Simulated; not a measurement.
Nudged elastic band run: CH₆BBr

input.yaml

```yaml
crystal:
  periodic: [false, false, false]
  atoms:
    - { symbol: B, position_ang: [0.086335, 0.583552, 0.092616] }
    - { symbol: H, position_ang: [-0.319274, -0.167259, 1.233543] }
    - { symbol: C, position_ang: [1.37882, 0.090189, -0.664963] }
    - { symbol: H, position_ang: [1.46122, -1.016901, -0.718405] }
    - { symbol: H, position_ang: [1.29973, 0.458511, -1.71101] }
    - { symbol: H, position_ang: [2.323783, 0.503556, -0.254309] }
    - { symbol: H, position_ang: [-0.975906, 0.043594, -0.228524] }
    - { symbol: Br, position_ang: [-0.112714, 2.498757, 0.470039] }
    - { symbol: H, position_ang: [0.478506, 0.090601, 1.409411] }
basis:
  gaussian: { orbitals: def2-SVP }
hamiltonian:
  xc: lda
neb:
  order_check: false
  images: 5
  f_tol: 0.05
  max_iterations: 60
  final_atoms:
    - { symbol: B, position_ang: [0.04858777, 0.78323895, -0.3282362] }
    - { symbol: H, position_ang: [0.10862972, -0.73417755, 1.83748547] }
    - { symbol: C, position_ang: [1.37990033, 0.15637984, -0.7892288] }
    - { symbol: H, position_ang: [1.39144235, -0.95080759, -0.70203459] }
    - { symbol: H, position_ang: [1.44145742, 0.37329347, -1.88534675] }
    - { symbol: H, position_ang: [2.28517506, 0.59666959, -0.32392076] }
    - { symbol: H, position_ang: [-1.04014746, 0.25768644, -0.47665602] }
    - { symbol: Br, position_ang: [-0.00383776, 2.56510348, 0.35348384] }
    - { symbol: H, position_ang: [0.00929257, 0.03721337, 1.94285182] }
  initial_path:
    images:
      - { positions_ang: [[0.086335, 0.583552, 0.092616], [-0.319274, -0.167259, 1.233543], [1.37882, 0.090189, -0.664963], [1.46122, -1.016901, -0.718405], [1.29973, 0.458511, -1.71101], [2.323783, 0.503556, -0.254309], [-0.975906, 0.043594, -0.228524], [-0.112714, 2.498757, 0.470039], [0.478506, 0.090601, 1.409411]] }
      - { positions_ang: [[0.05431712, 0.39468462, 0.05742668], [-0.21915038, -0.12032252, 1.331165], [1.37923625, 0.06009883, -0.71179939], [1.53442236, -1.02795292, -0.8134535], [1.28778181, 0.48532491, -1.73026469], [2.26955535, 0.50201249, -0.23443865], [-0.99601598, 0.05011325, -0.35668968], [-0.02389513, 2.40232874, 0.57604059], [0.33424861, 0.3383126, 1.51041164]] }
      - { positions_ang: [[0.02229923, 0.20581725, 0.02223736], [-0.11902676, -0.07338604, 1.42878699], [1.37965249, 0.03000866, -0.75863578], [1.60762473, -1.03900484, -0.90850199], [1.27583361, 0.51213883, -1.74951937], [2.21532769, 0.50046898, -0.2145683], [-1.01612596, 0.05663249, -0.48485536], [0.06492375, 2.30590049, 0.68204217], [0.18999121, 0.58602419, 1.61141229]] }
      - { positions_ang: [[-0.00971865, 0.01694987, -0.01295196], [-0.01890314, -0.02644956, 1.52640899], [1.38006874, -8.151e-05, -0.80547218], [1.68082709, -1.05005677, -1.00355049], [1.26388542, 0.53895274, -1.76877406], [2.16110004, 0.49892547, -0.19469795], [-1.03623594, 0.06315174, -0.61302104], [0.15374262, 2.20947223, 0.78804376], [0.04573382, 0.83373579, 1.71241293]] }
      - { positions_ang: [[0.00971682, 0.27237956, -0.11804671], [0.02360781, -0.26235889, 1.63010115], [1.3800126, 0.05207227, -0.80005772], [1.58436551, -1.01697371, -0.90304519], [1.32307609, 0.48373298, -1.80763162], [2.20245838, 0.53150684, -0.23777222], [-1.03753978, 0.12799664, -0.56756603], [0.10121583, 2.32801598, 0.64319045], [0.03358674, 0.56822832, 1.7892259]] }
      - { positions_ang: [[0.02915229, 0.52780926, -0.22314146], [0.06611877, -0.49826822, 1.73379331], [1.37995646, 0.10422606, -0.79464326], [1.48790393, -0.98389065, -0.80253989], [1.38226675, 0.42851322, -1.84648919], [2.24381672, 0.56408822, -0.28084649], [-1.03884362, 0.19284154, -0.52211103], [0.04868903, 2.44655973, 0.49833715], [0.02143966, 0.30272084, 1.86603886]] }
      - { positions_ang: [[0.04858777, 0.78323895, -0.3282362], [0.10862972, -0.73417755, 1.83748547], [1.37990033, 0.15637984, -0.7892288], [1.39144235, -0.95080759, -0.70203459], [1.44145742, 0.37329347, -1.88534675], [2.28517506, 0.59666959, -0.32392076], [-1.04014746, 0.25768644, -0.47665602], [-0.00383776, 2.56510348, 0.35348384], [0.00929257, 0.03721337, 1.94285182]] }
```

Run as:

```bash
$ dft run input.yaml --threads 2 --pin off --max-ram 3072MiB --backend cpu --events-out ev --progress --plain --runs-dir out
```

Output, in part (warnings, iteration lines, the closing report on the highest movable image, with atoms numbered from 0):

```
NEB end point (image 0): max|allowed force component| = 1.826e-2 eV/Å (the criterion of neb.relax_end_points is 1.000e-2)
NEB end point (image 6): max|allowed force component| = 2.329e-2 eV/Å (the criterion of neb.relax_end_points is 1.000e-2)
NEB iter   1: max|band force component| = 4.341e0 eV/Å  barrier→ = 1.7932 eV  barrier← = 1.7678 eV  Δτ_max = 0.2000 Å  (177 SCF iters)
NEB iter   2: max|band force component| = 1.463e0 eV/Å  barrier→ = 0.7948 eV  barrier← = 0.7695 eV  Δτ_max = 0.2000 Å  (146 SCF iters)
NEB iter   3: max|band force component| = 2.730e0 eV/Å  barrier→ = 0.4257 eV  barrier← = 0.4004 eV  Δτ_max = 0.0995 Å  (146 SCF iters)
NEB iter   4: max|band force component| = 9.967e-1 eV/Å  barrier→ = 0.3297 eV  barrier← = 0.3044 eV  Δτ_max = 0.1403 Å  (136 SCF iters)
NEB iter   5: max|band force component| = 8.242e-1 eV/Å  barrier→ = 0.2185 eV  barrier← = 0.1932 eV  Δτ_max = 0.1975 Å  (135 SCF iters)
NEB iter   6: max|band force component| = 5.993e-1 eV/Å  barrier→ = 0.1391 eV  barrier← = 0.1138 eV  Δτ_max = 0.2000 Å  (139 SCF iters)
NEB iter   7: max|band force component| = 8.836e-1 eV/Å  barrier→ = 0.1359 eV  barrier← = 0.1106 eV  Δτ_max = 0.1002 Å  (138 SCF iters)
NEB iter   8: max|band force component| = 8.434e-1 eV/Å  barrier→ = 0.1069 eV  barrier← = 0.0815 eV  Δτ_max = 0.1992 Å  (136 SCF iters)
NEB iter   9: max|band force component| = 1.215e0 eV/Å  barrier→ = 0.1587 eV  barrier← = 0.1334 eV  Δτ_max = 0.1001 Å  (137 SCF iters)
NEB iter  10: max|band force component| = 3.285e-1 eV/Å  barrier→ = 0.0761 eV  barrier← = 0.0508 eV  CI = image 2  Δτ_max = 0.1871 Å  (134 SCF iters)
NEB iter  11: max|band force component| = 4.359e-1 eV/Å  barrier→ = 0.0876 eV  barrier← = 0.0622 eV  CI = image 3  Δτ_max = 0.1003 Å  (132 SCF iters)
NEB iter  12: max|band force component| = 1.392e-1 eV/Å  barrier→ = 0.0695 eV  barrier← = 0.0441 eV  CI = image 3  Δτ_max = 0.1300 Å  (133 SCF iters)
NEB iter  13: max|band force component| = 2.422e-1 eV/Å  barrier→ = 0.0684 eV  barrier← = 0.0431 eV  CI = image 3  Δτ_max = 0.0662 Å  (133 SCF iters)
NEB iter  14: max|band force component| = 1.863e-1 eV/Å  barrier→ = 0.0633 eV  barrier← = 0.0380 eV  CI = image 3  Δτ_max = 0.0520 Å  (138 SCF iters)
NEB iter  15: max|band force component| = 8.833e-2 eV/Å  barrier→ = 0.0617 eV  barrier← = 0.0364 eV  CI = image 3  Δτ_max = 0.0639 Å  (140 SCF iters)
NEB iter  16: max|band force component| = 8.384e-2 eV/Å  barrier→ = 0.0592 eV  barrier← = 0.0338 eV  CI = image 3  Δτ_max = 0.0657 Å  (137 SCF iters)
NEB iter  17: max|band force component| = 8.377e-2 eV/Å  barrier→ = 0.0569 eV  barrier← = 0.0316 eV  CI = image 3  Δτ_max = 0.0326 Å  (139 SCF iters)
NEB iter  18: max|band force component| = 3.782e-2 eV/Å  barrier→ = 0.0556 eV  barrier← = 0.0303 eV  CI = image 3  Δτ_max = 0.0653 Å  (135 SCF iters)
NEB iter  19: max|band force component| = 7.104e-2 eV/Å  barrier→ = 0.0535 eV  barrier← = 0.0282 eV  CI = image 3  Δτ_max = 0.0654 Å  (27 SCF iters)
NEB iter  20: max|band force component| = 4.035e-2 eV/Å  barrier→ = 0.0520 eV  barrier← = 0.0267 eV  CI = image 3  Δτ_max = 0.0000 Å  (271 SCF iters)
Total energy: -71731.27896738 eV, -2636.0758808442 hartree
Atom 0 at     0.056877     0.667937    -0.102118 Å, force    -0.006860    -0.015164    -0.018202 eV/Å
Atom 1 at    -0.270307    -0.307867     1.395973 Å, force     0.000329     0.005236     0.004063 eV/Å
Atom 2 at     1.382507     0.119336    -0.701055 Å, force    -0.000949     0.011267    -0.015432 eV/Å
Atom 3 at     1.450808    -0.988751    -0.685316 Å, force    -0.000908    -0.001299     0.002506 eV/Å
Atom 4 at     1.365230     0.418332    -1.776520 Å, force     0.001013    -0.003766     0.008556 eV/Å
Atom 5 at     2.302071     0.563973    -0.267981 Å, force     0.005732     0.002266     0.007446 eV/Å
Atom 6 at    -1.016192     0.114767    -0.297948 Å, force     0.003729     0.004084     0.013940 eV/Å
Atom 7 at    -0.075248     2.525947     0.393096 Å, force     0.001207     0.005789     0.001254 eV/Å
Atom 8 at     0.424754    -0.029074     1.670266 Å, force    -0.003293    -0.008414    -0.004131 eV/Å
Dipole moment:     0.140756    -0.343007     0.074318 e Å
```

The run converged. The band force fell under the threshold earlier too, but the program's further tests of the path sent the band on. A vibrational analysis at the climbing image gives one clearly imaginary mode, 269i cm⁻¹: a first-order saddle point.

Final band:

```csv
image,path coordinate (Å),energy (kJ/mol)
0,0.00,0.0
1,0.16,1.8
2,0.32,4.3
3,0.49,5.0
4,0.84,3.9
5,1.20,3.0
6,1.56,2.4
```

Run time: 71 s on 2 threads of Intel(R) Xeon(R) Platinum 8488C (Sapphire Rapids), with other jobs on the host, peak memory 0.14 GiB.
